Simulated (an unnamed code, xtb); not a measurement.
One start, two levels: ZrCl3(OH), start shape: seesaw, trans Cl/O.

```xyz
6

Zr     0.2475    -0.3836    -0.3241
O      0.9666     1.1407     1.2803
H      1.1397     0.7625     2.1567
Cl    -0.5790    -2.1356    -2.1682
Cl     0.1064     1.5841    -2.1301
Cl    -1.8813    -0.9682     1.1856
```
Charge 0, spin multiplicity 1.

With GFN2-xTB (xtb) the first stationary point (minimum) lies 75.6 kcal/mol below the start; the intended bonds are there, in a shape that is four-coordinate with largest angles of 116° and 116°; point group C3v.

Problem. What does PBE-D3(BJ)/def2-TZVP with def2 ECPs, restricted as run in the unnamed code give from the same start?

Solution. The same connectivity: the first stationary point (minimum) lies 96.8 kcal/mol below the start; the intended bonds are there, in a shape that is tetrahedral; point group C3v.
Bond lengths (Å): Zr1–O2 1.895, Zr1–Cl4 2.348, Zr1–Cl5 2.348, Zr1–Cl6 2.348, O2–H3 0.964; angles (°): O2–Zr1–Cl4 109.2, O2–Zr1–Cl5 109.2, O2–Zr1–Cl6 109.2, Cl4–Zr1–Cl5 109.7, Cl4–Zr1–Cl6 109.7, Cl5–Zr1–Cl6 109.7, Zr1–O2–H3 180.0.  Bonds are judged by distance (1.2 times the sum of covalent radii, 1.32 for bridging hydrogen, 1.5 where pieces are held stiffly; atoms across a flat four-ring of two O, N, S or halogen bridges, and doubly bridged s-block atoms, are not joined).
